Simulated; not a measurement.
One change: `C[O][Hf]1234([Cl])([N](C)C)[C@H]5[C@@H]1[C@@H]2[C@@H]3[C@H]54` becomes `C[O][Hf]1234([Cl])([N](C)C)[C@@H]5[C@H]1[C@H]2[C@@]3(F)[C@@H]54`.

PBE0-D4/def2-TZVP geometries, multiplicity 1. Each molecule was computed in one conformer, which needn't be the lowest. `C[O][Hf]1234([Cl])([N](C)C)[C@@H]5[C@H]1[C@H]2[C@@]3(F)[C@@H]54` holds a close contact that its SMILES doesn't draw: H···Hf 2.68 Å.

Elements past krypton have def2 core potentials.

```tsv
property	`C[O][Hf]1234([Cl])([N](C)C)[C@H]5[C@@H]1[C@@H]2[C@@H]3[C@H]54`
LUMO energy (PBE0/def2-TZVPP) / eV	-0.33
size of the dipole moment (PBE/def2-TZVPP) / D	3.28
size of the dipole moment (B3LYP/def2-TZVPP) / D	3.35
HOMO–LUMO gap (ωB97M-V/def2-TZVPP) / eV	9.77
LUMO energy (ωB97M-V/def2-TZVPP) / eV	1.47
HOMO energy (ωB97M-V/def2-TZVPP) / eV	-8.30
```

Problem. Give the same properties after the change, and the shifts. (An estimate is asked.)

Solution. The program gave:
| property | `C[O][Hf]1234([Cl])([N](C)C)[C@@H]5[C@H]1[C@H]2[C@@]3(F)[C@@H]54` | shift |
| --- | --- | --- |
| LUMO energy (PBE0/def2-TZVPP) / eV | -0.45 | -0.12 |
| size of the dipole moment (PBE/def2-TZVPP) / D | 4.10 | 0.82 |
| size of the dipole moment (B3LYP/def2-TZVPP) / D | 4.29 | 0.94 |
| HOMO–LUMO gap (ωB97M-V/def2-TZVPP) / eV | 9.97 | 0.20 |
| LUMO energy (ωB97M-V/def2-TZVPP) / eV | 1.40 | -0.07 |
| HOMO energy (ωB97M-V/def2-TZVPP) / eV | -8.57 | -0.27 |

With PBE0 the HOMO falls by 0.20 eV and the LUMO falls by 0.12 eV, so the gap widens by about 0.08 eV. PBE moves the HOMO by -0.16 eV and ωB97M-V by -0.27 eV. Dipoles are sizes alone; their direction can turn.

B3LYP here is the variant with VWN-RPA as its local correlation; programs differ in this.

Positive LUMOs are unbound, so they and the gaps depend on the basis.

Wall times of runs on species here (26 atoms): PBE0-D4/def2-TZVPP single point (2 runs), 3.1 to 7 s each; B97M-V/def2-TZVPP single point (2 runs), 3.7 to 10 s each; wB97M-V/def2-TZVPP single point (2 runs), 4.6 to 11 s each; PBE0-D4/def2-TZVP relaxation (2 runs), 51 to 75 s each. They ran on one NVIDIA H100 GPU, with 11 threads of AMD EPYC 7R13 (where recorded). Some hosts were shared, and the program was a development build.
